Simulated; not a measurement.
The numbers below are computed, except where a source is named.
Q: Spin polarisation of the 2p3 shell in O+. Start: [He] 2s2 2p(up 1.5, down 1.5); electrons of 2p are moved from spin down to spin up, other shells keep equal spins. Level of theory: non-relativistic Kohn-Sham, TPSS, spin-polarised, spherical densities, point nucleus; meta-GGA in the generalised Kohn-Sham scheme (a radial shooting solver on a logarithmic mesh with Libxc functionals). Estimate the energy gained and the exchange splitting at a moment of 2.25 Bohr magnetons.

A: At moment 2.25 the spin-polarisation energy is -2.711 eV and the 2p exchange splitting 4.875 eV, that is 2.166 eV per Bohr magneton; E = -I m^2/4 would give I = 2.142 eV.

Of two timed runs behind this, the shorter took 0.16 s of wall time and the longer 0.26 s, on one thread (processor not recorded).
